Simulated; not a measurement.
Results of a calculation; reference values are marked as such.
All-electron atom: Rn3+ in [Xe] 4f12 5d10 6s1 6p6 (not the ground configuration). Code: a radial shooting solver on a logarithmic mesh with Libxc functionals. Model: scalar-relativistic Kohn-Sham, r2SCAN, spin-unpolarised, spherical densities, finite nucleus; meta-GGA in the generalised Kohn-Sham scheme; Fermi nuclear charge, rms radius 5.6915 fm.

X-ray form factor f0, the Fourier transform of the density (f0(0) = 83):

| sin(theta)/lambda (1/angstrom) | f0 (electrons) |
|---|---|
| 0.05 | 82.036 |
| 0.1 | 79.385 |
| 0.15 | 75.638 |
| 0.2 | 71.451 |
| 0.25 | 67.316 |
| 0.3 | 63.471 |
| 0.4 | 56.763 |
| 0.5 | 51.022 |
| 0.6 | 46.005 |
| 0.8 | 37.988 |
| 1 | 32.071 |
| 1.25 | 26.299 |
| 1.5 | 21.759 |
| 2 | 16.117 |

Run time: the run behind this took 0.2 s of wall time on one thread (processor not recorded).
